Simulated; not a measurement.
`C#[C][In]([CH3])[I]` + CH₄ → `C#[C][In]([CH3])[CH3]` + HI at 298.15 K and 1 bar (formal exchange of groups at the In–I bond).

Isolated molecules relaxed with PBE0-D4/def2-TZVP; ΔE leaves out vibrations. CCSD(T)/CBS is the MP2 limit (def2-TZVPP, def2-QZVPP) plus CCSD(T) − MP2 in def2-TZVPP, frozen cores. This one scheme is used for every species. def2 core potentials past Kr. For I, In outer-core shells are correlated without core-valence functions, which leaves a few kJ/mol of doubt a bond.

```json
{"species": "`C#[C][In]([CH3])[I]`", "CCSD(T)/CBS energy (Eh)": "-603.81525", "H − E (kJ/mol)": "167.7", "S (J/(mol·K))": "416.0"}
{"species": "CH₄", "CCSD(T)/CBS energy (Eh)": "-40.46206", "H − E (kJ/mol)": "127.4", "S (J/(mol·K))": "186.2"}
{"species": "`C#[C][In]([CH3])[CH3]`", "CCSD(T)/CBS energy (Eh)": "-346.17122", "H − E (kJ/mol)": "259.9", "S (J/(mol·K))": "412.0"}
{"species": "HI", "CCSD(T)/CBS energy (Eh)": "-298.03592", "H − E (kJ/mol)": "22.7", "S (J/(mol·K))": "206.5"}
```

H − E and S are ideal-gas, rigid-rotor, harmonic terms from PBE0-D4/def2-TZVP, for one conformer and one mirror image of each species. 1 Eh = 2625.50 kJ/mol, R = 8.31446 J/(mol·K).

**Question.** By hand: ΔE, ΔH, ΔS and ΔG.

**Answer.** ΔE = (-346.17122) + (-298.03592) − (-603.81525) − (-40.46206) = 0.07017 Eh = 184.2 kJ/mol. Δ(H − E) = 259.9 + 22.7 − 167.7 − 127.4 = -12.5, so ΔH = 171.7 kJ/mol. ΔS = 412.0 + 206.5 − 416.0 − 186.2 = 16.3 J/(mol·K). ΔG = 171.7 − 298.15 × (16.3)/1000 = 166.8 kJ/mol.

**Question.** By hand: the equilibrium constant, and the temperature at which ΔG would vanish if ΔH and ΔS stayed fixed.

**Answer.** log₁₀ K = −ΔG/(RT ln 10) = -29.2. ΔG = 0 at ΔH/ΔS = 10534 K, far beyond where these terms or the molecules hold.

ΔH outweighs TΔS. A doubt of 5 kJ/mol in ΔE shifts log₁₀ K by 0.9 here. Other conformers and mirror images would add mixing entropy, several J/(mol·K) or more a flexible species. Modes under 60 cm⁻¹, often nearly free rotors, make the harmonic entropy too high. These are equilibria of isolated gas molecules and say nothing of rates. Largest T1 diagnostic: 0.013 (customary marks: 0.02 for closed shells, 0.045 for open ones).

Wall times of runs on species here (2 to 12 atoms): PBE0-D4/def2-TZVPP single point (4 runs), 0.25 to 3.8 s each on 2 to 4 threads; CCSD(T)/def2-QZVPP single point (2 runs), 2.6 to 4.8 s each on 2 threads; MP2/def2-QZVPP single point (2 runs), 23 to 31 s each on 4 threads; PBE0-D4/def2-TZVP relaxation (4 runs), 0.85 s to 2.4 min each on 2 to 4 threads; PBE0-D4/def2-TZVP vibrational analysis (4 runs), 1.7 s to 3.6 min each on 2 to 4 threads; CCSD(T)/def2-TZVPP single point (4 runs), 0.55 s to 6.4 min each on 2 to 4 threads. The processor was Arm Neoverse V2 (where recorded). Some hosts were shared, and the program was a development build.
